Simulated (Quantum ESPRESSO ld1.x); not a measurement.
Species: the antimony ion Sb+. Configuration: [Kr] 4d10 5s2 5p2. Calculated with ld1.x of Quantum ESPRESSO 7.5: Dirac Kohn-Sham, BLYP, spin-unpolarised, spherical densities, point nucleus; open shells are shared between the two j in proportion to 2j + 1; speed of light set to 13703.6 atomic units (100 times the physical value, a model run).

Normalised radial functions P(r) = r R(r) (large component), r in bohr:

```
   r/bohr * 4d3/2, o 5s1/2, + 5p1/2 (the largest magnitude, 1.08, reaches the edge; | marks zero, & curves that meet)
 0.002022                             &o
 0.002335                             &o
 0.002718                             &o
 0.003139                             &o
 0.003625                             &o
 0.004187                             &o
 0.004835                             & o
 0.005584                             & o
 0.006449                             & o
 0.007448                             & o
 0.008601                             & o
 0.009934                             & o
  0.01147                             & o
  0.01325                             *+ o
  0.01542                             *+ o
  0.01781                             *+o
  0.02057                             *+o
  0.02376                             *+o
  0.02744                             |*&
  0.03169                             |&+
   0.0366                             o*+
  0.04226                            o| *+
  0.04881                           o | *+
  0.05637                          o  |  &
   0.0651                          o  |  +*
  0.07518                         o   |  + *
  0.08683                         o   |  +   *
   0.1011                         o   | +     *
   0.1167                          o  |+        *
   0.1348                            o+           *
   0.1557                           + |o           *
   0.1798                          +  |  o          *
   0.2077                        +    |    o        *
   0.2398                        +    |     o      *
    0.277                        +    |     o    *
   0.3199                          +  |    o*
   0.3694                            +|*o
   0.4266                       *   o | +
   0.4927                *      o     |    +
    0.569          *         o        |      +
   0.6624     *             o         |       +
    0.765  *                  o       |      +
   0.8835  *                      o   |    +
     1.02    *                        |+o
    1.178       *                 +   |       o
    1.361           *         +       |            o
    1.572               * +           |                o
    1.815              +    *         |                  o
    2.096            +          *     |                  o
    2.421            +            *   |                o
    2.796             +             * |             o
    3.229                +           *|          o
    3.759                   +         *      o
    4.341                      +      *   o
    5.014                        +    * o
     5.79                          +  *o
    6.687                            +&
    7.723                            +&
    8.919                             &
```

4d3/2: eigenvalue -43.448 eV, 1 radial node at r = 0.376 bohr, <r> = 1.02 bohr, 90 % of the charge inside 1.57 bohr. 5s1/2: eigenvalue -19.484 eV, 4 radial nodes at r = 0.0383, 0.148, 0.394, 0.984 bohr, <r> = 2.24 bohr, 90 % of the charge inside 3.27 bohr. 5p1/2: eigenvalue -11.908 eV, 3 radial nodes at r = 0.129, 0.390, 1.05 bohr, <r> = 2.70 bohr, 90 % of the charge inside 4.02 bohr.

Run time: the calculation behind this took 0.82 s of wall time on one thread (processor not recorded).
